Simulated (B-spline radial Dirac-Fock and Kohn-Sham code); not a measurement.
# How the levels of neptunium move as electrons are removed

Calculated with a radial finite-basis atomic code, using Dirac-Fock energy differences between relaxed states, corrected for Breit and QED terms. Each ion is free and in its tabulated ground configuration. Correlation energy is missing from these numbers.

Reference: Np⁴⁵⁺, [Kr] 4d10 4f2, with L1 (2s) 24471.0 eV, M3 (3p3/2) 6434.5 eV, N1 (4s) 3312.2 eV, N2 (4p1/2) 3142.5 eV, N3 (4p3/2) 2854.3 eV. Shifts from it, in eV (a dash: the subshell is empty, belongs to an open shell averaged over j, or its hole state is left out as unreliable):

```
  ion  configuration  L1 (2s)  M3 (3p3/2)  N1 (4s)  N2 (4p1/2)  N3 (4p3/2)
Np⁴⁶⁺  [Kr] 4d10 4f1    +93.1       +91.1    +75.7       +75.8       +72.6
Np⁴⁷⁺      [Kr] 4d10   +187.7      +183.4   +152.2      +152.4      +145.9
Np⁴⁸⁺       [Kr] 4d9   +287.1      +272.3   +224.7      +224.5      +215.2
Np⁴⁹⁺       [Kr] 4d8   +387.6      +362.0   +297.8      +297.1      +285.1
Np⁵⁰⁺       [Kr] 4d7   +489.3      +452.7   +371.4      +370.3      +355.5
Np⁵¹⁺       [Kr] 4d6   +592.1      +544.1   +445.7      +444.0      +426.4
```
